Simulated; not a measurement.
The gradient vanishes at this geometry of Ge6.

```xyz
6

Ge     1.2585     0.0000     0.5079
Ge     1.0519     2.0893    -0.6650
Ge    -1.0519     2.0892     0.6650
Ge    -1.2585     0.0000    -0.5079
Ge    -1.0519    -2.0893     0.6650
Ge     1.0519    -2.0892    -0.6650
```
Charge 0, spin multiplicity 1.

### Question
Minimum or saddle, according to PBE0/def2-SVP, restricted?

### Answer
First-order saddle, 66i cm⁻¹. Modes (cm⁻¹): 66i, 20, 74, 92, 102, 143, 211, 213, 222, 252, 287, 287. The lowest imaginary mode moves mainly Ge1 and Ge4, and the other four atoms less. Stepping along it and relaxing lowers the energy by 5.25 kcal/mol: the atoms rearrange to a network that is three-dimensional, 9 bonds (2 Ge with 2 neighbours, 3 Ge with 3 neighbours, 1 Ge with 5 neighbours), and the point group is then Cs (minimum). Another start of this set ends 39.6 kcal/mol lower than the final point (three-dimensional, 8 bonds (4 Ge with 2 neighbours, 2 Ge with 4 neighbours); D4h). The multiplicity was held at 1; other spin states were not compared, and one may lie lower.
